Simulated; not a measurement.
Reactions of `CO[SiH2]S[SiH2]Cl`.

Computed with an electronic-structure code on PBE0-D4/def2-TZVP structures; ΔE is electronic, products minus reactants. CBS: MP2 limit from def2 TZ/QZ plus the TZ coupled-cluster correction, frozen cores. This one scheme is used for every species. For Ge outer-core shells are correlated without core-valence functions, which leaves a few kJ/mol of doubt a bond. Scalar relativity is left out up to krypton. Each species was taken in one conformer, which may not be the lowest.

**Question.** Order these by ΔE at CCSD(T)/CBS, lowest first. (Estimate.)
A. `CO[SiH2]S[SiH2]Cl` + `C[SiH3]` → `CO[SiH2]C[SiH3]` + `S[SiH2]Cl`
B. `CO[SiH2]S[SiH2]Cl` + `C[SiH2]O` → `C[SiH2]O[SiH2]Cl` + `CO[SiH2]S`
C. `CO[SiH2]S[SiH2]Cl` + `C[O][GeH]([NH2])[Cl]` → `C[NH][GeH]([Cl])[O]C` + `O[SiH2]S[SiH2]Cl`
D. `CO[SiH2]S[SiH2]Cl` + `CCSC` → `CO[SiH2]SC` + `CCS[SiH2]Cl`
E. `CO[SiH2]S[SiH2]Cl` + `C=N` → `C=N[SiH2]Cl` + `CO[SiH2]S`
F. `CO[SiH2]S[SiH2]Cl` + `O[SiH](F)O[SiH2]Cl` → `CO[SiH2]O[SiH](O)F` + `Cl[SiH2]S[SiH2]Cl`
G. `CO[SiH2]S[SiH2]Cl` + `N#CCF` → `CO[SiH](F)S[SiH2]Cl` + `CC#N`

**Answer.** G (-274.5 kJ/mol), B (-53.4 kJ/mol), C (-22.3 kJ/mol), F (-5.6 kJ/mol), D (+7.5 kJ/mol), E (+21.2 kJ/mol), A (+63.9 kJ/mol).

Largest T1 diagnostic: 0.013, for `N#CCF`.

Wall-clock times of runs on species here: PBE0-D4/def2-TZVP vibrational analysis (12 runs), 11 s to 5.6 min each. They ran on 2 to 4 threads of various AMD EPYC, Arm Neoverse and Intel Xeon processors (where recorded), plus one NVIDIA H100 GPU for 2 of the runs. Some shared hosts and GPUs; development build.
